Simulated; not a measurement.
Reactions of CH3FSSi (`FC1[SiH2]S1`).

Calculated with an electronic-structure code (gas phase, PBE0-D4/def2-TZVP geometries, no zero-point term in ΔE). CCSD(T)/CBS is the MP2 limit (def2-TZVPP, def2-QZVPP) plus CCSD(T) − MP2 in def2-TZVPP, frozen cores. This one scheme is used for every species. Double bonds are as drawn, so ΔE can hold a change between cis and trans. Functionals use def2-TZVPP. For Ga outer-core shells are correlated without core-valence functions, which leaves a few kJ/mol of doubt a bond. Scalar relativity is left out up to krypton. One conformer a species, not always the lowest.

| reaction | CCSD/CBS(def2) (eV) | ωB97M-V (eV) | r2SCAN-D4 (eV) | PBE-D4 (eV) | CCSD(T)/CBS(def2) (eV) |
| --- | --- | --- | --- | --- | --- |
| `FC1[SiH2]S1` + `F/C=C\C=C(F)F` → `F[C@H]1S[Si@@H]1F` + `F/C=C\C=C/F` | -2.10 | -1.96 | -1.93 | -1.83 | -2.08 |
| `FC1[SiH2]S1` + `C[SiH](O)[GaH2]` → `O[Si@H]1S[C@H]1F` + `C[SiH2][GaH2]` | -0.25 | -0.26 | -0.30 | -0.28 | -0.25 |
| `FC1[SiH2]S1` + H₂O → `OC1[SiH2]S1` + H–F | -0.10 | -0.05 | -0.04 | -0.06 | -0.11 |
| `FC1[SiH2]S1` + NH₃ → `NC1[SiH2]S1` + H–F | -0.35 | -0.26 | -0.29 | -0.32 | -0.38 |

Largest T1 diagnostic: 0.014, for `FC1[SiH2]S1`.

Wall-clock times of runs on species here (2 to 11 atoms): CCSD(T)/def2-QZVPP single point (3 runs), 0.75 to 10 s each on 2 threads; PBE0-D4/def2-TZVP vibrational analysis (11 runs), 0.8 s to 4.6 min each on 2 to 4 threads. They ran on various AMD EPYC, Arm Neoverse and Intel Xeon processors (where recorded). Some hosts were shared, so the times are rough. The program was a development build.
